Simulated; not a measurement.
Relaxation of a periodic cell of 25 atoms, H$_{3}$OF (contents 5 HF + 5 H2O, density as packed 0.76 g/cm³ with natural masses), to a largest force component of 0.3 eV/Å in at most 15 steps.

These are results of DFT r2SCAN-D3(BJ), scalar-relativistic, plane waves, PAW, not measurements. Settings: accuracy low, cutoff 500 eV, k mesh 1x1x1, fermi-dirac smearing 0.02 eV, no spin polarisation.

```xyz
25
Lattice="7.4650 0.0000 0.0000 0.0000 7.4650 0.0000 0.0000 0.0000 7.4650" Properties=species:S:1:pos:R:3:forces:R:3
F 5.217 4.856 2.577 -0.10 0.05 -0.67
H 5.126 4.776 1.651 0.31 -0.29 0.55
F 5.897 1.593 6.828 0.02 0.48 -0.53
H 5.952 1.997 5.988 0.03 -0.49 0.59
F 2.263 2.685 6.894 0.16 0.35 -0.43
H 2.713 3.323 6.382 -0.30 -0.26 0.43
F 2.988 3.448 3.771 -0.43 -0.03 0.39
H 2.217 3.335 4.286 0.42 0.00 -0.32
F 3.088 6.836 0.728 0.46 -0.13 0.91
H 3.688 6.214 1.084 -0.61 0.64 -0.23
O 6.303 1.701 2.564 0.00 0.58 -0.14
H 6.590 2.442 3.118 -0.19 -0.25 -0.35
H 7.016 1.604 1.915 -0.47 -0.03 0.09
O 2.877 5.636 6.014 0.20 -0.91 -0.52
H 3.055 6.215 5.258 0.19 -0.15 0.18
H 3.535 4.930 5.929 0.16 0.72 -0.34
O 0.294 4.930 6.907 -0.74 -0.43 -0.12
H 0.543 4.075 6.526 0.00 0.29 0.34
H -0.624 5.054 6.624 0.38 0.15 -0.04
O 1.206 0.925 3.715 0.33 0.17 -0.15
H 1.172 1.690 3.123 0.31 -0.56 0.12
H 1.267 0.167 3.116 0.01 0.30 0.19
O 5.534 6.951 4.418 -0.17 -0.01 -0.09
H 5.505 7.890 4.180 0.16 -0.51 -0.19
H 5.755 6.505 3.587 -0.12 0.32 0.33
```

Where does it end, and by what steps?

The run ended unconverged. Limits of this set-up: coarse k mesh, low accuracy level. After 14 steps the energy has fallen by 4.302 eV; H4 moved furthest, 1.64 Å.

| step | energy less start (eV) | largest force component (eV/Å) | accepted |
| --- | --- | --- | --- |
| 0 | 0.0000 | 0.914 | yes |
| 1 | -0.6009 | 1.566 | yes |
| 2 | -0.9800 | 2.286 | yes |
| 3 | -1.5636 | 2.424 | yes |
| 4 | -2.0859 | 1.709 | yes |
| 5 | -2.4599 | 2.111 | yes |
| 6 | -2.7488 | 1.601 | yes |
| 7 | -2.9506 | 1.373 | yes |
| 8 | -3.2347 | 0.823 | yes |
| 9 | -3.4937 | 0.962 | yes |
| 10 | -3.6975 | 1.167 | yes |
| 11 | -3.8627 | 0.949 | yes |
| 12 | -4.0418 | 0.906 | yes |
| 13 | -4.1747 | 0.919 | yes |
| 14 | -4.3020 | 0.783 | yes |

```xyz
25
Lattice="7.4650 0.0000 0.0000 0.0000 7.4650 0.0000 0.0000 0.0000 7.4650" Properties=species:S:1:pos:R:3
F 5.243 4.817 2.576
H 5.552 3.891 2.399
F 5.980 0.813 6.467
H 5.793 0.406 5.630
F 2.244 3.644 6.074
H 2.830 4.443 6.166
F 2.833 2.954 3.747
H 2.578 3.164 4.642
F 3.468 6.429 1.535
H 4.058 5.744 1.805
O 5.921 2.443 2.190
H 6.809 2.131 2.481
H 5.926 2.293 1.235
O 3.722 5.581 6.219
H 3.411 6.294 6.823
H 3.957 6.022 5.374
O -0.241 4.482 7.574
H 0.453 4.064 7.039
H -0.681 5.078 6.956
O 0.807 1.248 3.003
H 1.595 1.799 3.152
H 1.130 0.476 2.528
O 5.181 7.173 4.241
H 5.010 7.903 3.628
H 5.597 6.487 3.696
```

The run took 2.8 min on 1 thread of AMD EPYC 7R13 Processor (Zen 3), with other jobs on the host, peak memory 0.89 GiB.
